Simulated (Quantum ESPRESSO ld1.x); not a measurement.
Species: Cm. Configuration: [Rn] 5f7 7s2 7p1 (not the ground configuration).

Method: scalar-relativistic Kohn-Sham, exchange-only LDA, spin-polarised, spherical densities, point nucleus; open shells are filled with parallel spins first; computed with ld1.x of Quantum ESPRESSO 7.5.

Energy parts (hartree):
| part | energy |
|---|---|
| total | -31200.351 |
| kinetic | 37481.578 |
| electron-nucleus | -79716.214 |
| Hartree | 11519.040 |
| exchange | -484.754 |

Orbitals (lengths in bohr, moments of r in powers of bohr; <r^-3> diverges for s and p1/2; r(max) is where P^2 peaks):
orbital,occ.,eigenvalue (hartree),r(max),<r^-3>,<r^4>,<r>
1s up,1,-4736.63,0.007493,-,1.550e-07,0.01278
1s down,1,-4736.63,0.007493,-,1.550e-07,0.01278
2s up,1,-900.470,0.04514,-,0.00002079,0.05366
2s down,1,-900.468,0.04514,-,0.00002079,0.05366
2p up,3,-735.713,0.03910,57070,0.00001987,0.05066
2p down,3,-735.712,0.03910,57070,0.00001987,0.05066
3s up,1,-230.563,0.1282,-,0.0007325,0.1386
3s down,1,-230.532,0.1282,-,0.0007324,0.1386
3p up,3,-185.342,0.1321,14070,0.0009057,0.1439
3p down,3,-185.310,0.1321,14080,0.0009056,0.1439
3d up,5,-148.849,0.1082,1501,0.0007030,0.1312
3d down,5,-148.823,0.1082,1501,0.0007028,0.1312
4s up,1,-60.2942,0.2847,-,0.01449,0.2988
4s down,1,-60.2713,0.2848,-,0.01449,0.2988
4p up,3,-45.5612,0.3067,3788,0.02064,0.3240
4p down,3,-45.5399,0.3067,3787,0.02062,0.3240
4d up,5,-31.6985,0.3093,371.2,0.02559,0.3354
4d down,5,-31.6749,0.3093,371.2,0.02554,0.3353
4f up,7,-17.3211,0.2660,84.50,0.02750,0.3277
4f down,7,-17.2882,0.2661,84.53,0.02736,0.3275
5s up,1,-13.8311,0.5848,-,0.2470,0.6132
5s down,1,-13.7240,0.5839,-,0.2443,0.6116
5p up,3,-9.17729,0.6529,943.3,0.4145,0.6934
5p down,3,-9.04192,0.6513,953.1,0.4093,0.6911
5d up,5,-4.54673,0.7328,76.56,0.8188,0.8063
5d down,5,-4.38633,0.7300,77.54,0.8115,0.8035
6s up,1,-2.17902,1.229,-,5.713,1.337
6s down,1,-2.02085,1.233,-,6.027,1.352
6p up,3,-1.05523,1.476,154.0,14.55,1.663
6p down,3,-0.93523,1.494,143.4,16.25,1.702
5f up,7,-0.36172,0.9212,8.612,6.978,1.212
7s up,1,-0.20577,3.109,-,349.7,3.640
5f down,0,-0.20119,0.9191,8.290,9.896,1.265
7s down,1,-0.16625,3.177,-,376.1,3.706
7p up,1,-0.06194,4.551,9.832,2042,5.531
7p down,0,-0.02716,4.645,9.209,3104,5.887

The highest occupied level is 7p up at -1.686 eV. The configuration is held as typed, so some empty levels lie below it. Spin moment in Bohr magnetons: 8. Summed over all electrons, <r^2> = 117.2 bohr^2, which gives a Langevin (diamagnetic) susceptibility term of -92.8 x 10^-6 cm^3/mol.

Run time: the run behind this took 1.2 s of wall time on one thread (processor not recorded).
